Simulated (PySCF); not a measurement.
These are ωB97X-D3(BJ)/def2-TZVP // B3LYP-D3(BJ)/def2-TZVP run with PySCF values and carry that method's errors.

```python
import json, numpy as np
from pyscf import gto, dft
from fastk import lowrank_exchange
atoms = """
O     -1.124172     2.240451     0.340964
C     -0.516094     1.210334     0.165397
C      0.922913     1.064747    -0.138272
C      1.240625    -0.225440    -0.266679
C      0.067949    -1.148002    -0.069998
C     -1.107811    -0.201994     0.218459
H      1.586163     1.911971    -0.233641
H      2.231321    -0.601497    -0.489196
H      0.258878    -1.845716     0.749963
H     -0.093536    -1.762311    -0.960020
H     -1.909912    -0.279429    -0.516325
H     -1.556325    -0.363112     1.199349
"""
def scf(charge, spin, dm0=None):
    mol = gto.M(atom=atoms, basis='def2-tzvp', ecp={}, charge=charge, spin=spin, verbose=4, max_memory=3780)
    mf = dft.KS(mol, xc='wb97x-d3bj').density_fit(auxbasis="def2-universal-jkfit")
    mf.grids.level = 3
    mf.conv_tol = 1e-8
    mf.max_cycle = 60
    mf.kernel(dm0)
    if not mf.converged:
        mf = mf.newton().run(mf.mo_coeff, mf.mo_occ).undo_soscf()
    return mf
mf = scf(0, 0)
lowrank_exchange(mf)  # same exchange matrices as the stock routine, built faster for response steps
e, occ = np.ravel(mf.mo_energy), np.ravel(mf.mo_occ)
ev = 27.211386245988
occupied, empty = np.sort(e[occ > 0]) * ev, np.sort(e[occ == 0]) * ev
print("highest occupied levels (eV):", np.round(occupied[-6:], 3))
print("lowest empty levels (eV):", np.round(empty[:6], 3))
res = dict(converged=bool(mf.converged), energy=mf.e_tot, dispersion=float(mf.get_dispersion()) if mf.do_disp() else 0.0, nlc=bool(mf.do_nlc()), nao=mf.mol.nao, cycles=mf.cycles,
           occupied=occupied[-8:].tolist(), empty=empty[:8].tolist(), dipole=mf.dip_moment().tolist(), s2=float(mf.spin_square()[0]),
           mulliken=mf.mulliken_pop(verbose=3)[1].tolist(), meta_lowdin=mf.mulliken_meta(verbose=3)[1].tolist())
mf.grids = dft.gen_grid.Grids(mf.mol).set(level=1).build()  # coarser grid for the response steps
for singlet, n in ((True, 6), (False, 3)):
    td = mf.TDA(); td.singlet = singlet; td.nstates = n; td.conv_tol = 1e-4; td.kernel(); td.analyze(verbose=3)
    res["singlets" if singlet else "triplets"] = dict(e=(td.e * ev).tolist(), converged=np.ravel(td.converged).tolist(), f=td.oscillator_strength().tolist() if singlet else None)
dm = mf.make_rdm1()
res["vertical"] = []
for charge, spin in [(1, 1)]:
    ion = scf(charge, spin, np.array([dm / 2, dm / 2]) if dm.ndim == 2 else dm.sum(0))
    res["vertical"].append(dict(charge=charge, spin=spin, energy=ion.e_tot, converged=bool(ion.converged), s2=float(ion.spin_square()[0]), homo=float(np.ravel(ion.mo_energy)[np.ravel(ion.mo_occ) > 0].max() * ev)))
json.dump(res, open("result.json", "w"))
```

Output (fastk is a local helper that only speeds up exchange builds; the second block of atomic charges is the meta-Löwdin one):

```
nuclear repulsion = 217.75924244285
number of shells = 90
number of NR pGTOs = 324
number of NR cGTOs = 222
basis = def2-tzvp
ecp = {}

******** <class 'pyscf.df.df_jk.DFRKS'> ********
method = DFRKS
initial guess = minao
damping factor = 0
level_shift factor = 0
DIIS = <class 'pyscf.scf.diis.CDIIS'>
diis_start_cycle = 1
diis_space = 8
diis_damp = 0
SCF conv_tol = 1e-08
SCF conv_tol_grad = None
SCF max_cycles = 60
direct_scf = False
XC library pyscf.dft.libxc version 7.1.2
    S. Lehtola, C. Steigemann, M. J. T. Oliveira, and M. A. L. Marques,  SoftwareX 7, 1–5 (2018)
XC functionals = wb97x-d3bj
    N. Mardirossian and M. Head-Gordon,  Phys. Chem. Chem. Phys. 16, 9904–9924 (2014)
radial grids:
    Treutler-Ahlrichs [JCP 102, 346 (1995); DOI:10.1063/1.469408] (M4) radial grids

becke partition: Becke, JCP 88, 2547 (1988); DOI:10.1063/1.454033
grids dens level: 3
symmetrized grids: False
small_rho_cutoff = 0
Initial guess from minao.
tot grids = 143520
******** <class 'pyscf.df.df.DF'> ********
auxbasis = def2-universal-jkfit
Create RSH-DF object <pyscf.df.df.DF object at 0xf05b29b45d0> for omega=0.3
******** <class 'pyscf.df.df.DF'> ********
auxbasis = auxmol.basis = def2-universal-jkfit
Calc dispersion correction with DFTD3.
Parameters: xc=wb97x, version=d3bj, atm=False
init E= -270.680984477688
  HOMO = -0.310390105049841  LUMO = -0.0781187919143704  gap/eV = 6.32042
cycle= 1 E= -269.416955782163  delta_E= 1.26  |g|= 0.823  |ddm|= 2.69
  HOMO = -0.180669037270324  LUMO = 0.0215110988915512  gap/eV = 5.50160
cycle= 2 E= -269.291421805758  delta_E= 0.126  |g|= 1.24  |ddm|= 4.34
  HOMO = -0.338862557992059  LUMO = 0.0268570940196007  gap/eV = 9.95174
cycle= 3 E= -269.561272917448  delta_E= -0.27  |g|= 0.0588  |ddm|= 2.92
  HOMO = -0.351526717368518  LUMO = 0.0266431599295132  gap/eV = 10.29053
cycle= 4 E= -269.562299285721  delta_E= -0.00103  |g|= 0.033  |ddm|= 0.125
  HOMO = -0.350168224424408  LUMO = 0.0317704686381504  gap/eV = 10.39308
cycle= 5 E= -269.562623946455  delta_E= -0.000325  |g|= 0.00856  |ddm|= 0.0496
  HOMO = -0.351654689303007  LUMO = 0.0317311904653579  gap/eV = 10.43246
cycle= 6 E= -269.562660018769  delta_E= -3.61e-05  |g|= 0.00329  |ddm|= 0.0339
  HOMO = -0.351879823130815  LUMO = 0.0315428521770365  gap/eV = 10.43346
cycle= 7 E= -269.562666123445  delta_E= -6.1e-06  |g|= 0.00189  |ddm|= 0.0153
  HOMO = -0.352100446926318  LUMO = 0.031651418741923  gap/eV = 10.44242
cycle= 8 E= -269.56266750232  delta_E= -1.38e-06  |g|= 0.00035  |ddm|= 0.00791
  HOMO = -0.352143155626731  LUMO = 0.0316872314789869  gap/eV = 10.44456
cycle= 9 E= -269.562667577538  delta_E= -7.52e-08  |g|= 0.000124  |ddm|= 0.00242
  HOMO = -0.35216975181595  LUMO = 0.0316745970802117  gap/eV = 10.44494
cycle= 10 E= -269.562667583125  delta_E= -5.59e-09  |g|= 3.9e-05  |ddm|= 0.000511
  HOMO = -0.352169744483163  LUMO = 0.0316810464919755  gap/eV = 10.44511
Extra cycle  E= -269.562667583684  delta_E= -5.59e-10  |g|= 2.39e-05  |ddm|= 9.47e-05
converged SCF energy = -269.562667583684
highest occupied levels (eV): [-13.918 -13.501 -13.105 -12.8   -10.288  -9.583]
lowest empty levels (eV): [0.862 2.954 3.425 3.826 4.212 4.698]
Calc dispersion correction with DFTD3.
Parameters: xc=wb97x, version=d3bj, atm=False
Dipole moment(X, Y, Z, Debye):  1.80271, -3.42520, -0.53858
 ** Mulliken atomic charges  **
charge of    0O =     -0.29935
charge of    1C =      0.17733
charge of    2C =     -0.19601
charge of    3C =     -0.11243
charge of    4C =     -0.13242
charge of    5C =     -0.17951
charge of    6H =      0.14005
charge of    7H =      0.13542
charge of    8H =      0.11219
charge of    9H =      0.11222
charge of   10H =      0.12126
charge of   11H =      0.12125
 ** Mulliken atomic charges  **
charge of    0O =     -0.43695
charge of    1C =      0.38303
charge of    2C =     -0.18543
charge of    3C =     -0.05678
charge of    4C =     -0.20224
charge of    5C =     -0.25569
charge of    6H =      0.13111
charge of    7H =      0.12401
charge of    8H =      0.11808
charge of    9H =      0.11808
charge of   10H =      0.13139
charge of   11H =      0.13139
tot grids = 45912

******** <class 'pyscf.tdscf.rks.TDA'> for <class 'pyscf.df.df_jk.DFRKS'> ********
nstates = 6 singlet
deg_eia_thresh = 1.000e-03
wfnsym = None
conv_tol = 0.0001
eigh lindep = 1e-12
eigh level_shift = 0
eigh max_cycle = 100

Excitation energies (eV)
[4.14126077 6.72216797 7.32097989 8.00860498 8.13914894 8.42051182]

** Singlet excitation energies and oscillator strengths **
Excited State   1:      4.14126 eV    299.39 nm  f=0.0002
Excited State   2:      6.72217 eV    184.44 nm  f=0.4368
Excited State   3:      7.32098 eV    169.35 nm  f=0.0000
Excited State   4:      8.00860 eV    154.81 nm  f=0.0000
Excited State   5:      8.13915 eV    152.33 nm  f=0.0151
Excited State   6:      8.42051 eV    147.24 nm  f=0.0005

******** <class 'pyscf.tdscf.rks.TDA'> for <class 'pyscf.df.df_jk.DFRKS'> ********
nstates = 3 triplet
deg_eia_thresh = 1.000e-03
wfnsym = None
conv_tol = 0.0001
eigh lindep = 1e-12
eigh level_shift = 0
eigh max_cycle = 100

Excitation energies (eV)
[3.6746737  4.01713433 6.21663164]

** Triplet excitation energies and oscillator strengths **
Excited State   1:      3.67467 eV    337.40 nm  f=0.0000
Excited State   2:      4.01713 eV    308.64 nm  f=0.0000
Excited State   3:      6.21663 eV    199.44 nm  f=0.0000

nuclear repulsion = 217.75924244285
number of shells = 90
number of NR pGTOs = 324
number of NR cGTOs = 222
basis = def2-tzvp
ecp = {}

******** <class 'pyscf.df.df_jk.DFUKS'> ********
method = DFUKS
initial guess = minao
damping factor = 0
level_shift factor = 0
DIIS = <class 'pyscf.scf.diis.CDIIS'>
diis_start_cycle = 1
diis_space = 8
diis_damp = 0
SCF conv_tol = 1e-08
SCF conv_tol_grad = None
SCF max_cycles = 60
direct_scf = False
number electrons alpha = 22  beta = 21
XC library pyscf.dft.libxc version 7.1.2
    S. Lehtola, C. Steigemann, M. J. T. Oliveira, and M. A. L. Marques,  SoftwareX 7, 1–5 (2018)
XC functionals = wb97x-d3bj
    N. Mardirossian and M. Head-Gordon,  Phys. Chem. Chem. Phys. 16, 9904–9924 (2014)
radial grids:
    Treutler-Ahlrichs [JCP 102, 346 (1995); DOI:10.1063/1.469408] (M4) radial grids

becke partition: Becke, JCP 88, 2547 (1988); DOI:10.1063/1.454033
grids dens level: 3
symmetrized grids: False
small_rho_cutoff = 0
tot grids = 143520
******** <class 'pyscf.df.df.DF'> ********
auxbasis = def2-universal-jkfit
Create RSH-DF object <pyscf.df.df.DF object at 0xf058938cbd0> for omega=0.3
******** <class 'pyscf.df.df.DF'> ********
auxbasis = auxmol.basis = def2-universal-jkfit
Calc dispersion correction with DFTD3.
Parameters: xc=wb97x, version=d3bj, atm=False
init E= -269.562667583684
  alpha nocc = 22  HOMO = -0.352168883592903  LUMO = 0.0316758140943705
  beta  nocc = 21  HOMO = -0.378097643932424  LUMO = -0.352168883592903

WARN: HOMO -0.352168883592903 >= LUMO -0.352168883592903

cycle= 1 E= -269.131936975275  delta_E= 0.431  |g|= 0.396  |ddm|= 1.19
  alpha nocc = 22  HOMO = -0.632941707135714  LUMO = -0.29268086899323
  beta  nocc = 21  HOMO = -0.629802990207683  LUMO = -0.502609091030614
  HOMO = -0.629802990208  LUMO = -0.502609091031  gap/eV = 3.46112
cycle= 2 E= -269.129236811941  delta_E= 0.0027  |g|= 0.497  |ddm|= 1.02
  alpha nocc = 22  HOMO = -0.623911333080802  LUMO = -0.231852794861869
  beta  nocc = 21  HOMO = -0.6199893313178  LUMO = -0.377849523681906
  HOMO = -0.619989331318  LUMO = -0.377849523682  gap/eV = 6.58896
cycle= 3 E= -269.215596404764  delta_E= -0.0864  |g|= 0.0716  |ddm|= 0.253
  alpha nocc = 22  HOMO = -0.60461530819045  LUMO = -0.205082868962954
  beta  nocc = 21  HOMO = -0.600533919505825  LUMO = -0.347646072892854
  HOMO = -0.600533919506  LUMO = -0.347646072893  gap/eV = 6.88143
cycle= 4 E= -269.218174842157  delta_E= -0.00258  |g|= 0.0324  |ddm|= 0.0716
  alpha nocc = 22  HOMO = -0.60569014935929  LUMO = -0.203996913218493
  beta  nocc = 21  HOMO = -0.601001942766686  LUMO = -0.33808861268912
  HOMO = -0.601001942767  LUMO = -0.338088612689  gap/eV = 7.15424
cycle= 5 E= -269.219194815534  delta_E= -0.00102  |g|= 0.0144  |ddm|= 0.0495
  alpha nocc = 22  HOMO = -0.606684352045452  LUMO = -0.204783474539134
  beta  nocc = 21  HOMO = -0.601802356771536  LUMO = -0.335467739704143
  HOMO = -0.601802356772  LUMO = -0.335467739704  gap/eV = 7.24733
cycle= 6 E= -269.219483628873  delta_E= -0.000289  |g|= 0.0079  |ddm|= 0.0208
  alpha nocc = 22  HOMO = -0.606367172754045  LUMO = -0.204962834737554
  beta  nocc = 21  HOMO = -0.601167007156796  LUMO = -0.333901987269254
  HOMO = -0.601167007157  LUMO = -0.333901987269  gap/eV = 7.27265
cycle= 7 E= -269.219664196297  delta_E= -0.000181  |g|= 0.00331  |ddm|= 0.0201
  alpha nocc = 22  HOMO = -0.606327197912737  LUMO = -0.205364330366663
  beta  nocc = 21  HOMO = -0.601009242194216  LUMO = -0.333261068373783
  HOMO = -0.601009242194  LUMO = -0.333261068374  gap/eV = 7.28580
cycle= 8 E= -269.219700922948  delta_E= -3.67e-05  |g|= 0.0012  |ddm|= 0.0102
  alpha nocc = 22  HOMO = -0.606547122613616  LUMO = -0.205418502035325
  beta  nocc = 21  HOMO = -0.601205339182393  LUMO = -0.333196721906919
  HOMO = -0.601205339182  LUMO = -0.333196721907  gap/eV = 7.29289
cycle= 9 E= -269.219704071211  delta_E= -3.15e-06  |g|= 0.000572  |ddm|= 0.00278
  alpha nocc = 22  HOMO = -0.606443706604541  LUMO = -0.205405756702191
  beta  nocc = 21  HOMO = -0.601097037074226  LUMO = -0.33319504483039
  HOMO = -0.601097037074  LUMO = -0.33319504483  gap/eV = 7.28998
cycle= 10 E= -269.219704836127  delta_E= -7.65e-07  |g|= 0.00029  |ddm|= 0.00118
  alpha nocc = 22  HOMO = -0.606455704749546  LUMO = -0.205405691487798
  beta  nocc = 21  HOMO = -0.601105388077503  LUMO = -0.33318954941458
  HOMO = -0.601105388078  LUMO = -0.333189549415  gap/eV = 7.29036
cycle= 11 E= -269.219705176596  delta_E= -3.4e-07  |g|= 0.000185  |ddm|= 0.000762
  alpha nocc = 22  HOMO = -0.606439884235375  LUMO = -0.205382044428543
  beta  nocc = 21  HOMO = -0.601086290478761  LUMO = -0.333148262094554
  HOMO = -0.601086290479  LUMO = -0.333148262095  gap/eV = 7.29097
cycle= 12 E= -269.219705360681  delta_E= -1.84e-07  |g|= 0.000102  |ddm|= 0.000616
  alpha nocc = 22  HOMO = -0.606462092640992  LUMO = -0.205408502493651
  beta  nocc = 21  HOMO = -0.601102446874506  LUMO = -0.333175144789202
  HOMO = -0.601102446875  LUMO = -0.333175144789  gap/eV = 7.29067
cycle= 13 E= -269.219705411832  delta_E= -5.12e-08  |g|= 5.8e-05  |ddm|= 0.000305
  alpha nocc = 22  HOMO = -0.606457396879531  LUMO = -0.205403822493651
  beta  nocc = 21  HOMO = -0.601092545808545  LUMO = -0.33316562851163
  HOMO = -0.601092545809  LUMO = -0.333165628512  gap/eV = 7.29066
cycle= 14 E= -269.21970542939  delta_E= -1.76e-08  |g|= 4.12e-05  |ddm|= 0.000218
  alpha nocc = 22  HOMO = -0.606462938239417  LUMO = -0.205409787693
  beta  nocc = 21  HOMO = -0.601094663712999  LUMO = -0.333167815939195
  HOMO = -0.601094663713  LUMO = -0.333167815939  gap/eV = 7.29066
cycle= 15 E= -269.219705433443  delta_E= -4.05e-09  |g|= 1.5e-05  |ddm|= 0.000109
  alpha nocc = 22  HOMO = -0.606463662561538  LUMO = -0.205410598616972
  beta  nocc = 21  HOMO = -0.601094474912152  LUMO = -0.333170429342701
  HOMO = -0.601094474912  LUMO = -0.333170429343  gap/eV = 7.29058
Extra cycle  E= -269.219705433761  delta_E= -3.18e-10  |g|= 1.45e-05  |ddm|= 2.21e-05
converged SCF energy = -269.219705433761  <S^2> = 0.7584457  2S+1 = 2.0084279
```

Cost: around 8 core-minutes (rough).
